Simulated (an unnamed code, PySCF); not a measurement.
Isomers of C3H6S. All species are isolated molecules in the gas phase. One relaxed conformer stands for each flexible species; it need not be the lowest. Strings in code marks are SMILES.

Quantity: electronic energy of isomers of C3H6S relative to `CC(C)=S`, in kcal/mol. The restricted reference of `CC(C)=S` is unstable towards unrestricted orbitals.

Level 1: PBE0-D3(BJ)/def2-TZVP (PySCF)
Level 2: ωB97X-D3(BJ)/def2-TZVP // PBE0-D3(BJ)/def2-TZVP (PySCF)
Level 3: frozen-core MP2/cc-pVTZ // PBE0-D3(BJ)/def2-TZVP (unnamed code)
Level 4: HF/cc-pVTZ // PBE0-D3(BJ)/def2-TZVP (unnamed code)

```tsv
species	level 1	level 2	level 3	level 4
`SC1CC1` (H–S–C–C torsion 37°)	13.1	13.1	15.1	16.7
`C1CSC1`	4.10	3.73	6.07	8.23
`C=C(C)S` (C–C–S–H torsion 0°)	4.21	3.67	5.07	4.14
```
